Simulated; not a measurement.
Consider the formal exchange of groups at a B–C bond: `N[SiH2]B[CH2][AlH2]` + CH₄ → `CB[SiH2]N` + `[CH3][AlH2]`.

Computed with an electronic-structure code on PBE0-D4/def2-TZVP structures; ΔE is electronic, products minus reactants. CCSD(T)/CBS is the MP2 limit (def2-TZVPP, def2-QZVPP) plus CCSD(T) − MP2 in def2-TZVPP, frozen cores. This one scheme is used for every species. DFT in def2-TZVPP. Each species was taken in one conformer, which may not be the lowest. Close contacts that the SMILES don't draw, and that count in the energies: H···Al 1.86 Å in `N[SiH2]B[CH2][AlH2]`.

`N[SiH2]B[CH2][AlH2]`:

Z-matrix (Å, degrees):
```
Al
C 1 2.099
B 1 2.445 2 37.0
Si 1 2.788 2 70.9 3 -37.4
H 1 1.585 2 110.2 3 -162.8
H 1 1.590 2 122.1 3 42.9
H 1 1.859 2 94.9 3 -61.0
H 2 1.096 1 90.3 3 122.0
H 2 1.089 1 114.7 3 -123.6
H 3 1.197 1 119.1 2 114.1
N 4 1.700 1 120.1 2 139.6
H 4 1.485 1 122.2 2 -76.5
H 11 1.007 4 120.2 1 -41.5
H 11 1.006 4 122.7 1 111.7
```

CH₄:

Z-matrix (Å, degrees):
```
C
H 1 1.090
H 1 1.090 2 109.5
H 1 1.090 2 109.5 3 -120.0
H 1 1.090 2 109.5 3 120.0
```

`CB[SiH2]N`:

Z-matrix (Å, degrees):
```
C
B 1 1.555
H 1 1.091 2 116.6
H 1 1.102 2 106.0 3 -119.8
H 1 1.095 2 111.8 3 127.0
Si 2 2.013 1 122.7 3 11.2
H 2 1.204 1 117.3 3 -172.6
N 6 1.726 2 111.4 1 -169.8
H 6 1.493 2 111.6 1 -49.2
H 6 1.505 2 106.3 1 64.3
H 8 1.007 6 118.8 2 -38.1
H 8 1.007 6 120.8 2 179.0
```

`[CH3][AlH2]`:

Z-matrix (Å, degrees):
```
C
Al 1 1.950
H 1 1.093 2 112.5
H 1 1.093 2 112.6 3 123.1
H 1 1.097 2 109.5 3 -118.4
H 2 1.590 1 120.6 3 29.8
H 2 1.590 1 120.6 3 -151.5
```

Q: Is it downhill or uphill in electronic energy at CCSD(T)/CBS, and by how much? (An estimate is asked.)

A: Computed: Uphill: ΔE = +80.5 kJ/mol.

Q: What do these levels give: PBE-D4, PBE0-D4, HF/def2-TZVPP, SCS-MP2/def2-TZVPP, CCSD/def2-TZVPP, HF/CBS(def2)? (An estimate is asked.)

A: The calculation gave: PBE-D4 97.3, PBE0-D4 90.2, HF/def2-TZVPP 25.7, SCS-MP2/def2-TZVPP 73.1, CCSD/def2-TZVPP 70.0, HF/CBS(def2) 25.6 kJ/mol.

Largest T1 diagnostic among the species: 0.013.

In def2-TZVPP, CCSD(T) changes the Hartree–Fock value by +54.7 kJ/mol (the triples alone add +10.5 kJ/mol) and MP2 changes it by +58.6 kJ/mol. The D4 term adds +11.9 kJ/mol with B3LYP and +6.4 kJ/mol with PBE0; it sums over pairs of atoms, weighted by their polarisabilities, and B3LYP, whose exchange is more repulsive, gets the larger term. From PBE to PBE0 (25 % exact exchange), in def2-TZVPP and without D4, ΔE moves by −6.2 kJ/mol.

B3LYP here is the variant with VWN-RPA as its local correlation; programs differ in this.

Wall times of runs on species here (5 to 14 atoms): PBE-D4/def2-TZVPP single point (4 runs), 0.3 to 3.8 s each on 2 to 4 threads; PBE0-D4/def2-TZVPP single point (4 runs), 0.25 to 4.6 s each on 2 to 4 threads; PBE0-D4/def2-TZVP relaxation (4 runs), 0.85 s to 2.5 min each on 2 to 4 threads; PBE0-D4/def2-TZVP vibrational analysis (3 runs), 1.7 s to 3.1 min each on 2 threads; CCSD(T)/def2-QZVPP single point (2 runs), 4.8 s to 6.2 min each on 2 threads; CCSD(T)/def2-TZVPP single point (4 runs), 0.55 s to 14 min each on 2 to 4 threads. They ran on Arm Neoverse V1 or Arm Neoverse V2 (where recorded). Some hosts were shared, so the times are rough. The program was a development build.
